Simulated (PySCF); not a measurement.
Al(vinyl)(OH)2 (C2H5AlO2), SMILES C=[CH][Al]([OH])[OH].

Geometry: B3LYP-D3(BJ)/def2-SVP. The structure was generated by enumeration; whether it is a known compound was not checked. One conformer was computed; it need not be the lowest.

Two levels are set side by side: TDDFT-PBE/def2-SVPD (PySCF) and TDDFT-CAM-B3LYP/def2-SVPD (PySCF). Vertical, same geometry. The lowest singlet is HOMO→LUMO+1 95 % with PBE and HOMO−1→LUMO+1 95 % with the other functional; states are paired by order. Differences are taken from unrounded values.

```
quantity                               TDDFT-CAM-B3LYP
-------------------------------------  ---------------
lowest singlet excitation (eV)                    6.15
lowest triplet excitation (TDA) (eV)              4.05
first bright state (f over 0.05) (eV)             6.76
its oscillator strength                           0.32
```

Problem. What does TDDFT-PBE give, and how far is it from TDDFT-CAM-B3LYP? (An estimate is asked for; the answer gives what the named calculation found.)

Solution. 
| quantity | TDDFT-PBE | TDDFT-PBE minus TDDFT-CAM-B3LYP |
|---|---|---|
| lowest singlet excitation (eV) | 5.58 | -0.57 |
| lowest triplet excitation (TDA) (eV) | 4.16 | 0.11 |
| first bright state (f over 0.05) (eV) | 6.18 | -0.58 |
| its oscillator strength | 0.17 | -0.15 |

A lower first singlet is the usual sign of a functional without exact exchange. Differences between two approximate levels are no errors against the true value.

Rough cost on one machine, each run with all the roots and properties that it gave: TDDFT-CAM-B3LYP against TDDFT-PBE about 8 times.
